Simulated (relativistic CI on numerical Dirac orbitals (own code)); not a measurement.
# What each ingredient does to the levels of Cm²⁴⁺

Base calculation: Dirac-Coulomb-Breit CI, orbitals from a KLI potential per configuration, QED by a radiative potential, unscaled Slater integrals.

Configurations in the expansion (outside the closed core [Kr] 4d10 4f14): 5s²5p⁶5d⁴, 5s²5p⁶5d³5f, 5s²5p⁵5d⁵, 5s²5p⁶5d³6s, 5s²5p⁶5d³5g, 5s5p⁶5d⁵, 5s²5p⁵5d⁴5f, 5s²5p⁶5d³6p, 5s²5p⁶5d²5f6s, 5s²5p⁵5d⁴5g, 5s5p⁶5d⁴5f, 5s²5p⁶5d²6s6p, 5s²5p⁶5d³6d, 5s²5p⁵5d⁴6s, 5s²5p⁶5d³7s, 5s²5p⁶5d³6f, 5s²5p⁶5d³7p, 5s²5p⁶5d²6s², 5s²5p⁶5d5f6s², 5s²5p⁶5d5g6s², 5s²5p⁵5d²5f6s², 5p⁶5d⁶, 5p⁵5d⁷, 5p⁵5d⁶5f. Double excitations out of closed p, d and f shells are left out; levels of such configurations are missing from the list, as are those of other unlisted configurations, and high levels can miss mixing partners. These lack a partner that the ground configuration has and come out too high: 5s²5p⁵5d⁴5g, 5s²5p⁵5d⁴6s.

Variants: (1) QED terms removed; (2) only the first configuration. Shifts of the energy above 5s²5p⁶5d⁴ ³P0, in cm⁻¹, for the lowest level and the first level of each name with at least 55 % of one term (blank where a level changes its place among those of its configuration and J or its character, or is not in the variant):

| Level | Base | Δ(1) | Δ(2) |
| --- | --- | --- | --- |
| 5s²5p⁶5d⁴ ³P0 | 0 | 0 | 0 |
| 5s²5p⁶5d⁴ ⁵D1 | 91941 | -244 | +944 |
| 5s²5p⁶5d⁴ ⁵D0 | 204478 | -480 | +1058 |
| 5s²5p⁶5d⁴ ³H5 | 221685 | -482 | +4646 |
| 5s²5p⁶5d⁴ ³G5 | 338508 | -727 | +4519 |
| 5s²5p⁶5d⁴ ¹S0 | 378756 | -677 | +4375 |
| 5s²5p⁶5d⁴ ¹G4 | 394370 | -720 | +1769 |

At this charge energies of transitions that change n are usually good to better than 1 %, and those within a shell (Δn = 0) to a few per cent. Terms inside the open d or f shell come out 10 to 20 % too wide with unscaled integrals.

Ionisation energy from the two ground configurations alone: base 657.388 eV. The NIST ASD value (theoretical) is 657 eV.

LS names give the leading component of a level, which can be under half, so a name can repeat, a term be missing and a line seem to break the LS rules.

Cost: 3 timed runs behind this took 0.19 to 25 s of wall time each, on one thread of Intel Xeon Platinum 8259CL (Skylake/Cascade Lake). The hosts were shared, so the times are rough.
